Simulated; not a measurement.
Species: Po. Configuration: [Xe] 4f14 5d10 6s1.5 6p4 7s0.5 (fractional occupations, a model configuration). Calculated with a radial shooting solver on a logarithmic mesh with Libxc functionals: Dirac Kohn-Sham, PBE, spin-unpolarised, spherical densities, point nucleus; open shells fill j = l - 1/2 first.

Normalised radial functions P(r) = r R(r) (large component), r in bohr:

r	5p3/2	5d5/2	7s1/2
0.001416	0.0037	0.0000	0.0131
0.002381	0.0095	0.0001	0.0179
0.004037	0.0242	0.0004	0.0226
0.006791	0.0577	0.0018	0.0242
0.01142	0.1265	0.0074	0.0174
0.01921	0.2380	0.0275	-0.0034
0.03232	0.3319	0.0888	-0.0313
0.05436	0.2026	0.2253	-0.0290
0.09143	-0.2733	0.3657	0.0302
0.1538	-0.3812	0.1657	0.0377
0.2587	0.4946	-0.4346	-0.0672
0.4351	0.2714	-0.2853	0.0146
0.7318	-1.1085	0.7655	0.0975
1.231	-0.8328	0.9534	-0.1360
2.07	-0.1320	0.3569	-0.1132
3.483	-0.0035	0.0432	0.2563
5.858	0.0000	0.0010	0.4237
9.853	0.0000	0.0000	0.2376
16.57	0.0000	0.0000	0.0404
27.88	0.0000	0.0000	0.0012

5p3/2: eigenvalue -101.09 eV, 3 radial nodes at r = 0.0698, 0.199, 0.480 bohr, <r> = 0.947 bohr, 90 % of the charge inside 1.36 bohr. 5d5/2: eigenvalue -33.907 eV, 2 radial nodes at r = 0.179, 0.506 bohr, <r> = 1.19 bohr, 90 % of the charge inside 1.78 bohr. 7s1/2: eigenvalue -1.411 eV, 6 radial nodes at r = 0.0180, 0.0727, 0.187, 0.418, 0.939, 2.47 bohr, <r> = 6.75 bohr, 90 % of the charge inside 10.1 bohr.

Timing: the calculation behind this took 0.23 s (wall time) on one thread (processor not recorded).
